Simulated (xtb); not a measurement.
CH2I2, charge +1, doublet, at the geometry of the source list (a state made from the parent by changing its charge; the spin is typed, not shown lowest). Base run: GFN1-xTB (xtb 6.7.1).

Geometry (Å):
```xyz
5

I     -1.7935     0.9580    -0.0246
C     -0.0022    -0.2188     0.0070
I      1.8121     0.9221    -0.0359
H     -0.0051    -0.8019     0.9203
H     -0.0113    -0.8594    -0.8669
```
Charge +1, spin multiplicity 2.
All else is at xtb's defaults.
Base energy -10.52313 Eh.

The base run was repeated with changes; each row names its change, and settings that it needs were set with it.

```
change                        ΔE vs base (kcal/mol)  SCF cycles
----------------------------  ---------------------  ----------
base                                          0.000          10
charge = 1; multiplicity = 6                  234.6          10
charge = 2; multiplicity = 3                  512.6          15
charge = 3; multiplicity = 2                 1183.9          16
charge = 2; multiplicity = 1                  510.0          16
charge = 0; multiplicity = 1                 -340.7           8
charge = 1; multiplicity = 4                  102.6          12
```

All states are at the same geometry, so the differences are vertical. In GFN-xTB differences between charges lack an empirical shift and aren't ionisation energies, and spin states lack spin polarisation.
